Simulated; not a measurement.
`NC#C[SiH2][SiH3]` + H₂ → `NC#C[SiH3]` + SiH₄ at 700 K and 1 bar (hydrogenolysis of the Si–Si bond).

Calculated with an electronic-structure code (gas phase, PBE0-D4/def2-TZVP geometries, no zero-point term in ΔE). CBS: MP2 limit from def2 TZ/QZ plus the TZ coupled-cluster correction, frozen cores. This one scheme is used for every species. One conformer a species, not always the lowest.

```tsv
species	CCSD(T)/CBS energy (Eh)	H − E (kJ/mol)	S (J/(mol·K))
`NC#C[SiH2][SiH3]`	-713.10657	299.2	526.1
H₂	-1.17544	46.8	155.3
`NC#C[SiH3]`	-422.82576	227.8	433.2
SiH₄	-291.46306	115.5	252.9
```

H − E and S are ideal-gas, rigid-rotor, harmonic terms from PBE0-D4/def2-TZVP, for one conformer and one mirror image of each species. For small species the MP2-based limit differs from directly extrapolated CCSD(T) by up to some mEh (0.8 for H₂); such offsets cancel only in part. 1 Eh = 2625.50 kJ/mol, R = 8.31446 J/(mol·K).

Problem. By hand: ΔE, ΔH, ΔS and ΔG.

Solution. ΔE = (-422.82576) + (-291.46306) − (-713.10657) − (-1.17544) = -0.00681 Eh = -17.9 kJ/mol. Δ(H − E) = 227.8 + 115.5 − 299.2 − 46.8 = -2.7, so ΔH = -20.6 kJ/mol. ΔS = 433.2 + 252.9 − 526.1 − 155.3 = 4.7 J/(mol·K). ΔG = -20.6 − 700 × (4.7)/1000 = -23.9 kJ/mol.

Problem. By hand: the equilibrium constant, and the temperature at which ΔG would vanish if ΔH and ΔS stayed fixed.

Solution. log₁₀ K = −ΔG/(RT ln 10) = 1.8. ΔH and −TΔS have one sign here, so there is no such temperature.

The number of gas molecules stays the same, so ΔS is small and ΔH decides. A doubt of 5 kJ/mol in ΔE shifts log₁₀ K by 0.4 here. Other conformers and mirror images would add mixing entropy, several J/(mol·K) or more a flexible species. Modes under 60 cm⁻¹, often nearly free rotors, make the harmonic entropy too high. These are equilibria of isolated gas molecules and say nothing of rates. Largest T1 diagnostic: 0.013 (customary marks: 0.02 for closed shells, 0.045 for open ones).

ΔS is within the doubt of such terms, so its sign, and with it that verdict, could turn.

Wall-clock times of runs on species here (2 to 12 atoms): PBE0-D4/def2-TZVP relaxation (4 runs), 0.15 to 99 s each; PBE0-D4/def2-TZVP vibrational analysis (4 runs), 0.15 s to 2.7 min each. They ran on 2 to 4 threads of Arm Neoverse V1 (where recorded). Some hosts were shared, and the program was a development build.
